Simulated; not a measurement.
Reaction (isomerisation): `BNCOC=C` → `BCO/C=N/C`

Isolated molecules relaxed with PBE0-D4/def2-TZVP; ΔE leaves out vibrations. CCSD(T)/CBS is the MP2 limit (def2-TZVPP, def2-QZVPP) plus CCSD(T) − MP2 in def2-TZVPP, frozen cores. Functionals use def2-TZVPP. Each species was taken in one conformer, which may not be the lowest.

```json
{"level": "r2SCAN-D4", "ΔE (kcal/mol)": "29.2", "difference from CCSD(T)/CBS": "-1.8"}
{"level": "PBE0-D4", "ΔE (kcal/mol)": "29.4", "difference from CCSD(T)/CBS": "-1.6"}
{"level": "ωB97X-V", "ΔE (kcal/mol)": "28.3", "difference from CCSD(T)/CBS": "-2.7"}
{"level": "ωB97M-V", "ΔE (kcal/mol)": "30.0", "difference from CCSD(T)/CBS": "-1.0"}
{"level": "B2PLYP", "ΔE (kcal/mol)": "29.8", "difference from CCSD(T)/CBS": "-1.2"}
{"level": "PBE", "ΔE (kcal/mol)": "28.6", "difference from CCSD(T)/CBS": "-2.4"}
{"level": "PBE0", "ΔE (kcal/mol)": "29.2", "difference from CCSD(T)/CBS": "-1.8"}
{"level": "HF/def2-TZVPP", "ΔE (kcal/mol)": "28.0", "difference from CCSD(T)/CBS": "-3.0"}
{"level": "MP2/def2-TZVPP", "ΔE (kcal/mol)": "30.7", "difference from CCSD(T)/CBS": "-0.3"}
{"level": "SCS-MP2/def2-TZVPP", "ΔE (kcal/mol)": "29.8", "difference from CCSD(T)/CBS": "-1.2"}
{"level": "CCSD/def2-TZVPP", "ΔE (kcal/mol)": "30.2", "difference from CCSD(T)/CBS": "-0.8"}
{"level": "CCSD(T)/def2-TZVPP", "ΔE (kcal/mol)": "30.4", "difference from CCSD(T)/CBS": "-0.6"}
{"level": "HF/def2-QZVPP", "ΔE (kcal/mol)": "28.1", "difference from CCSD(T)/CBS": "-2.9"}
{"level": "MP2/def2-QZVPP", "ΔE (kcal/mol)": "31.0", "difference from CCSD(T)/CBS": "0.0"}
{"level": "HF/CBS(def2)", "ΔE (kcal/mol)": "28.1", "difference from CCSD(T)/CBS": "-2.9"}
{"level": "MP2/CBS(def2)", "ΔE (kcal/mol)": "31.2", "difference from CCSD(T)/CBS": "0.2"}
{"level": "CCSD(T)/CBS", "ΔE (kcal/mol)": "31.0", "difference from CCSD(T)/CBS": "0"}
```

Largest T1 diagnostic among the species: 0.013.

In def2-TZVPP, CCSD(T) changes the Hartree–Fock value by +2.4 kcal/mol (the triples alone add +0.2 kcal/mol) and MP2 changes it by +2.7 kcal/mol.

CCSD(T)/CBS has its own doubt, a few kJ/mol and more with outer-core shells, so smaller differences from it don't rank the levels.

Wall times of runs on species here (14 atoms): PBE0-D4/def2-TZVPP single point (2 runs), 2.3 to 2.5 s each; r2SCAN-D4/def2-TZVPP single point (2 runs), 2.7 to 3.6 s each; wB97X-V/def2-TZVPP single point (2 runs), 5 to 6 s each; MP2/def2-QZVPP single point (2 runs), 23 to 30 s each; PBE0-D4/def2-TZVP relaxation (2 runs), 20 to 39 s each; CCSD(T)/def2-TZVPP single point (2 runs), 3.8 to 7.6 min each. They ran on 4 threads of Intel Xeon 6975P-C or Intel Xeon Platinum 8488C. The hosts were shared, and the program was a development build.
